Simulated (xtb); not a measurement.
xtb input (GFN2-xTB):

```bash
xtb mol.xyz --gfn 2 --ohess tight --chrg 0 --uhf 0
```
mol.xyz:
```
18

C      2.57539008    -0.00061407    -0.49607451
C      1.03321298     0.29663412    -0.61043175
C      0.27824527    -0.26777138     0.54396940
C     -1.15250871     0.04994497     0.48821884
C     -1.75128748     0.96298599     1.33718783
C     -1.99106662    -0.66588456    -0.51021531
H      2.98042064     0.40789942     0.40761506
H      3.09191311     0.39769924    -1.41067024
H      2.73542110    -1.10740220    -0.48063449
H      0.68673626    -0.13982088    -1.58637485
H      0.95754678     1.35157065    -0.75525587
H      0.45390451    -1.32848382     0.59271177
H      0.69233400     0.16907192     1.46219949
H     -2.83399444     1.16033704     1.28275386
H     -1.15052381     1.51837964     2.07562071
H     -3.04013500    -0.42738054    -0.40556798
H     -1.89025263    -1.73262280    -0.39744484
H     -1.71163218    -0.44165621    -1.55009781
```

Output:

```
           -------------------------------------------------
          |                Calculation Setup                |
           -------------------------------------------------

           -------------------------------------------------
          |                 G F N 2 - x T B                 |
           -------------------------------------------------

        Reference                      10.1021/acs.jctc.8b01176
      * Hamiltonian:
        H0-scaling (s, p, d)           1.850000    2.230000    2.230000
        zeta-weighting                 0.500000
      * Dispersion:
        s8                             2.700000
        a1                             0.520000
        a2                             5.000000
        s9                             5.000000
      * Repulsion:
        kExp                           1.500000    1.000000
        rExp                           1.000000
      * Coulomb:
        alpha                          2.000000
        third order                    shell-resolved
        anisotropic                    true
        a3                             3.000000
        a5                             4.000000
        cn-shift                       1.200000
        cn-exp                         4.000000
        max-rad                        5.000000

          ...................................................
          :                      SETUP                      :
          :.................................................:
          :  # basis functions                  36          :
          :  # atomic orbitals                  36          :
          :  # shells                           24          :
          :  # electrons                        36          :
          :  max. iterations                   250          :
          :  Hamiltonian                  GFN2-xTB          :
          :  restarted?                      false          :
          :  GBSA solvation                  false          :
          :  PC potential                    false          :
          :  electronic temp.          300.0000000     K    :
          :  accuracy                    1.0000000          :
          :  -> integral cutoff          0.2500000E+02      :
          :  -> integral neglect         0.1000000E-07      :
          :  -> SCF convergence          0.1000000E-05 Eh   :
          :  -> wf. convergence          0.1000000E-03 e    :
          :  Broyden damping             0.4000000          :
          :  net charge                          0          :
          :  unpaired electrons                  0          :
          ...................................................

 iter      E             dE          RMSdq      gap      omega  full diag
   1    -19.1789273 -0.191789E+02  0.296E+00    4.78       0.0  T
   2    -19.2139552 -0.350280E-01  0.194E+00    4.66       1.0  T
   3    -19.2115974  0.235788E-02  0.125E+00    4.77       1.0  T
   4    -19.2248113 -0.132139E-01  0.547E-01    4.63       1.0  T
   5    -19.2266020 -0.179073E-02  0.692E-02    4.64       1.0  T
   6    -19.2266038 -0.178110E-05  0.377E-02    4.64       1.0  T
[...]
   6 C    6 C           3     1.4598651     1.5332137     1.3231150

           -------------------------------------------------
          |               Frequency Printout                |
           -------------------------------------------------
 projected vibrational frequencies (cm⁻¹)
eigval :       -0.00    -0.00     0.00     0.00     0.00     0.00
eigval :       53.31    81.00   131.88   187.71   232.28   318.61
eigval :      387.75   443.25   527.33   709.11   782.59   869.30
eigval :      891.54   901.10   944.24   978.43  1014.90  1039.10
eigval :     1093.40  1105.25  1116.81  1228.02  1268.17  1280.36
eigval :     1296.85  1353.43  1399.88  1415.86  1424.00  1479.15
eigval :     1481.94  1492.16  1497.78  1504.31  1506.87  1731.81
eigval :     2962.27  2973.67  2981.19  2986.81  2998.41  3016.53
eigval :     3028.33  3031.18  3036.31  3046.62  3100.52  3122.38
 reduced masses (amu)
   1:  9.62   2:  9.58   3: 10.36   4:  9.26   5:  9.34   6:  9.80   7:  6.01   8:  8.03
   9:  1.75  10:  8.83  11:  1.99  12:  8.60  13:  7.53  14:  7.75  15:  8.80  16:  1.90
  17:  2.05  18:  8.12  19:  3.78  20:  3.54  21:  6.15  22:  4.55  23:  4.69  24:  4.50
  25:  8.74  26:  4.49  27:  7.46  28:  4.78  29:  4.33  30:  2.92  31:  7.14  32:  4.89
  33:  3.10  34:  3.15  35:  2.51  36:  1.83  37:  1.59  38:  1.92  39:  1.82  40:  1.53
  41:  1.63  42: 11.32  43:  1.90  44:  1.82  45:  1.66  46:  1.54  47:  1.88  48:  1.57
  49:  1.94  50:  1.92  51:  1.28  52:  1.68  53:  1.52  54:  2.09
 IR intensities (km·mol⁻¹)
   1:  0.06   2:  0.04   3:  0.01   4:  0.04   5:  0.09   6:  0.05   7:  0.08   8:  0.03
   9:  0.31  10:  0.23  11:  0.01  12:  0.41  13:  0.10  14:  0.64  15:  1.23  16:  0.26
  17:  5.96  18:  4.14  19: 18.43  20:  8.40  21:  4.16  22:  0.69  23:  4.00  24:  1.44
  25:  0.40  26:  3.26  27:  5.50  28:  2.43  29:  4.58  30:  0.89  31: 12.32  32:  4.61
  33:  4.92  34:  0.99  35:  6.10  36:  1.79  37:  4.07  38:  1.09  39:  1.35  40:  2.74
  41:  1.56  42: 24.27  43:  4.30  44: 44.03  45: 26.01  46: 51.31  47: 40.99  48: 30.46
  49: 64.38  50: 58.39  51: 33.14  52: 31.74  53: 23.40  54: 59.24
 Raman intensities (Ä⁴*amu⁻¹)
   1:  0.00   2:  0.00   3:  0.00   4:  0.00   5:  0.00   6:  0.00   7:  0.00   8:  0.00
   9:  0.00  10:  0.00  11:  0.00  12:  0.00  13:  0.00  14:  0.00  15:  0.00  16:  0.00
  17:  0.00  18:  0.00  19:  0.00  20:  0.00  21:  0.00  22:  0.00  23:  0.00  24:  0.00
  25:  0.00  26:  0.00  27:  0.00  28:  0.00  29:  0.00  30:  0.00  31:  0.00  32:  0.00
  33:  0.00  34:  0.00  35:  0.00  36:  0.00  37:  0.00  38:  0.00  39:  0.00  40:  0.00
  41:  0.00  42:  0.00  43:  0.00  44:  0.00  45:  0.00  46:  0.00  47:  0.00  48:  0.00
  49:  0.00  50:  0.00  51:  0.00  52:  0.00  53:  0.00  54:  0.00
 output can be read by thermo (or use thermo option).
 writing <g98.out> molden fake output.
 recommended (thermochemical) frequency scaling factor: 1.0
           -------------------------------------------------
          |             Thermodynamic Functions             |
           -------------------------------------------------

c1  symmetry found (for desy threshold:  0.10E+00) used in thermo

          ...................................................
          :                      SETUP                      :
          :.................................................:
          :  # frequencies                          48      :
          :  # imaginary freq.                       0      :
          :  linear?                             false      :
          :  only rotor calc.                    false      :
          :  symmetry                               c1      :
          :  rotational number                       1      :
          :  scaling factor                  1.0000000      :
          :  rotor cutoff                   50.0000000 cm⁻¹ :
Note: The following floating-point exceptions are signalling: IEEE_UNDERFLOW_FLAG IEEE_DENORMAL
normal termination of xtb
          :  imag. cutoff                  -20.0000000 cm⁻¹ :
          :.................................................:

    mode    ω/cm⁻¹     T·S(HO)/kcal·mol⁻¹    T·S(FR)/kcal·mol⁻¹   T·S(vib)
   ------------------------------------------------------------------------
       1     53.31    -1.39856 ( 56.37%)    -1.03715 ( 43.63%)    -1.24087
       2     81.00    -1.15282 ( 87.32%)    -0.91337 ( 12.68%)    -1.12246
       3    131.88    -0.87012 ( 97.98%)    -0.76906 (  2.02%)    -0.86808
       4    187.71    -0.67093 ( 99.50%)    -0.66454 (  0.50%)    -0.67090
       5    232.28    -0.55494 ( 99.79%)    -0.60145 (  0.21%)    -0.55504
   ------------------------------------------------------------------------

   temp. (K)  partition function   enthalpy   heat capacity  entropy
                                   cal/mol     cal/K/mol   cal/K/mol   J/K/mol
 298.15  VIB   157.                 3302.029     21.627     20.491
         ROT  0.190E+06              888.752      2.981     27.139
         INT  0.300E+08             4190.781     24.607     47.630
         TR   0.747E+27             1481.254      4.968     39.186
         TOT                        5672.0349    29.5756    86.8165   363.2404

       T/K    H(0)-H(T)+PV         H(T)/Eh          T*S/Eh         G(T)/Eh
   ------------------------------------------------------------------------
    298.15    0.903896E-02    0.171822E+00    0.412493E-01    0.130573E+00
   ------------------------------------------------------------------------

         :::::::::::::::::::::::::::::::::::::::::::::::::::::
         ::                  THERMODYNAMIC                  ::
         :::::::::::::::::::::::::::::::::::::::::::::::::::::
         :: total free energy         -18.810843384375 Eh   ::
         ::.................................................::
         :: total energy              -18.941416381369 Eh   ::
         :: zero point energy           0.162783373895 Eh   ::
         :: G(RRHO) w/o ZPVE           -0.032210376901 Eh   ::
         :: G(RRHO) contrib.            0.130572996994 Eh   ::
         :::::::::::::::::::::::::::::::::::::::::::::::::::::

optimized geometry written to: xtbopt.xyz

           -------------------------------------------------
          | TOTAL ENERGY              -18.941416381369 Eh   |
          | TOTAL ENTHALPY            -18.769594044557 Eh   |
          | TOTAL FREE ENERGY         -18.810843384375 Eh   |
          | GRADIENT NORM               0.000108480667 Eh/α |
          | HOMO-LUMO GAP               5.257313643995 eV   |
           -------------------------------------------------

------------------------------------------------------------------------
------------------------------------------------------------------------
 total:
 SCF:
 ANC optimizer:
 analytical hessian:
```
